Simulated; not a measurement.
The numbers below are computed, except where a source is named.
The nobelium ion No+ inside a hard spherical wall (all orbitals vanish at R), configuration held at [Rn] 5f14 7s1 and not refilled when levels cross. Level of theory: scalar-relativistic Kohn-Sham, PBE, spin-polarised, spherical densities, finite nucleus; open shells are filled with parallel spins first (spin-orbit coupling, left out, can overturn this in heavy ions); Fermi nuclear charge, rms radius 5.9 fm (estimated from 0.836 A^(1/3) + 0.57 fm) (a radial shooting solver on a logarithmic mesh with Libxc functionals). Eigenvalues in eV for spin up, with the zero of energy where the potential of the charges vanishes at infinity; a dash marks a level that is unbound or too diffuse for the functional's potential to be trusted. A positive occupied level is held by the wall or, in an anion where self-interaction has pushed it up, behind a barrier. The pressure on the wall is -dE/dV.

R (bohr)	E (hartree)	kinetic (hartree)	e(6s)	e(6p)	e(5f)	e(7s)	e(6d, empty)	e(7p, empty)	pressure (GPa)
free	-36541.4083	45155.972	-70.697	-32.726	-12.837	-10.101	-6.270	-5.418	0
12	-36541.4083	45155.972	-70.696	-32.726	-12.836	-10.100	-6.268	-5.405	0.000155
8	-36541.4064	45155.993	-70.610	-32.642	-12.751	-10.002	-6.141	-4.878	0.0912
7	-36541.4014	45156.036	-70.465	-32.504	-12.608	-9.794	-5.931	-4.169	0.414
6	-36541.3844	45156.152	-70.137	-32.197	-12.282	-9.187	-5.419	-2.539	1.90
3.5	-36540.7053	45159.704	-65.071	-27.454	-6.853	6.162	3.583	24.677	224
2.5	-36536.6153	45178.966	-49.774	-9.971	10.740	60.675	31.904	99.814	3950
2	-36525.6643	45224.778	-22.276	25.735	39.880	160.06	83.935	222.34	23700
1.5	-36476.1325	45412.327	77.166	156.93	122.56	467.02	255.21	577.01	215000

Timing: 9 timed runs behind this needed 0.32 to 0.41 s of wall time each (median 0.38 s), on one thread (processor not recorded).
